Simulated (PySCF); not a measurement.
Al(Cl)2(OH)(NH3) (AlCl2H4NO), SMILES N.[Cl][Al]([Cl])[OH] (of its parts, which are bonded in the computed structure), neutral, multiplicity 1.

Coordinates come from a r2SCAN-D4/def2-SVP optimisation. The structure was generated by enumeration; whether it is a known compound was not checked. The values are those of a single conformer.

Two levels are set side by side: PBE/def2-TZVP (PySCF) and B3LYP/def2-TZVP (PySCF). Same geometry, gas phase. Differences are taken from unrounded values.

```csv
quantity,B3LYP,PBE,PBE minus B3LYP
orbital gap (eV),7.25,5.56,-1.69
highest occupied level (eV),-7.90,-6.68,1.22
lowest empty level (eV),-0.65,-1.12,-0.47
dipole moment (D),5.05,5.03,-0.03
mean polarisability (bohr³),58.6,61.1,2.5
```

Without exact exchange PBE keeps part of each electron's self-repulsion, which lifts occupied levels and narrows the gap. Loosely held outer electrons make PBE densities more polarisable. Differences between two approximate levels are no errors against the true value.

Rough cost on one machine, each run with all the roots and properties that it gave: B3LYP against PBE within a factor of 2.
